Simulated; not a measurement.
## A basis-limit estimate, worked out

An elementary step of C$_{2}$H$_{8}$BF, singlet (C₂H₇B ([BH2][CH2][CH3]) + HF → BH₂F ([BH2][F]) + C₂H₆ (CC); bonds formed: B1–F7, C2–H6; bonds broken: B1–C2, H6–F7). “Start” is the structure reached by relaxing down from the saddle towards the reactants; PBE0-D4/def2-TZVP structures. The saddle:

B1  (-0.003, 0.513, 1.301)
C2  (0.166, -0.587, 0.009)
C3  (-0.466, -0.248, -1.336)
H4  (-1.027, 1.118, 1.208)
H5  (0.348, 0.054, 2.345)
H6  (1.004, 0.546, 0.261)
F7  (1.223, 1.511, 0.806)
H8  (1.106, -1.144, -0.110)
H9  (-0.458, -1.298, 0.566)
H10  (-1.434, 0.234, -1.192)
H11  (0.157, 0.441, -1.913)
H12  (-0.616, -1.141, -1.945)
(Å)

Basis: def2-TZVPP and def2-QZVPP; cores frozen in the correlated methods.

Energies in eV:

| quantity | saddle | start |
| --- | --- | --- |
| Hartree–Fock, triple zeta (X = 3) | -5565.31861 | -5566.85524 |
| Hartree–Fock, quadruple zeta (X = 4) | -5565.57985 | -5567.12073 |
| MP2 correlation, X = 3 | -20.82867 | -20.05610 |
| MP2 correlation, X = 4 | -22.30795 | -21.53765 |
| CCSD(T) correlation, X = 3 | -22.61599 | -21.92802 |

(1) Work out the barrier at the basis limit: extrapolate Hartree–Fock as E(X) = E∞ + A exp(−7.88 √X) and the MP2 correlation as E(X) = E∞ + B X^−2.97 (the exponents that Neese and Valeev fitted for def2-TZVPP and QZVPP), then add CCSD(T) − MP2 in triple zeta.

The T1 diagnostic stays at or below 0.011.

Answers

(1) Each step is linear, so take the differences first (saddle − start): Hartree–Fock 1.53663 (X = 3) and 1.54088 (X = 4); MP2 correlation -0.77257 and -0.77030; CCSD(T) correlation -0.68797.
Two points give E∞ = E(4) + w [E(4) − E(3)], with w = 1/(exp(7.88 (2 − √3)) − 1) = 0.1377 for Hartree–Fock and w = 1/((4/3)^2.97 − 1) = 0.7407 for the correlation.
Hartree–Fock: 1.54088 + 0.1377 × 0.00425 = 1.5415 eV.
MP2 correlation: -0.77030 + 0.7407 × 0.00227 = -0.7686 eV.
CCSD(T) − MP2: -0.68797 − (-0.77257) = 0.0846 eV.
Sum: 1.5415 + (-0.7686) + 0.0846 = 0.8575 eV, or 19.77 kcal/mol. Plain CCSD(T) in triple zeta gives 0.8487 eV, so the larger basis shifts the result by 0.0088 eV.

Labels in which every atom is bracketed show which atoms are joined, not bond orders.

For scale, one of the runs: CCSD(T)/def2-TZVPP, 236 basis functions (an equivalent command: `dft run in.yaml --threads 4`). Hardware: 4 CPU threads, shared host. Wall time 110 s; peak host memory 4.6 GiB.
